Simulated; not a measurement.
ClH$_{3}$NOSi (`N[SiH]([O])Cl`) radical. The species carries charge 0 and has multiplicity 2.

Z-matrix (Å, degrees):
```
Si
O 1 1.626
Cl 1 2.040 2 112.0
N 1 1.716 2 99.7 3 117.0
H 1 1.475 2 115.9 3 -124.8
H 4 1.010 1 119.4 2 82.5
H 4 1.010 1 119.1 2 -60.3
```

(1) What are the harmonic wavenumbers in cm⁻¹ at PBE0-D4/def2-TZVP (finite differences of forces, unscaled)? (Best estimate.)

(2) Is this a minimum?

(3) Give the ideal-gas thermochemistry at 298.15 K and 1 bar (rigid rotor, harmonic oscillator; point group C1, symmetry number 1).

(4) Rotational constants (cm⁻¹)?

Results:

(1) The calculation gave: 117, 195, 263, 310, 482, 545, 720, 789, 823, 886, 911, 1573, 2275, 3580, 3680.

(2) Yes, all 15 modes are real.

(3) Zero-point energy 102.6 kJ/mol; H(298) − E = 120.2 kJ/mol; entropy 324.7 J/(mol·K), of which translation 165.9, rotation 108.9, vibration 44.2, electronic 5.8; G(298) − E = 23.4 kJ/mol.

(4) 0.2538, 0.1085, 0.08609.

Wall times of runs on this molecule (7 atoms): PBE0-D4/def2-TZVP relaxation, 42 s; PBE0-D4/def2-TZVP vibrational analysis, 76 s. They ran on 4 threads of Arm Neoverse V1. The hosts were shared with other jobs. The program was a development build.
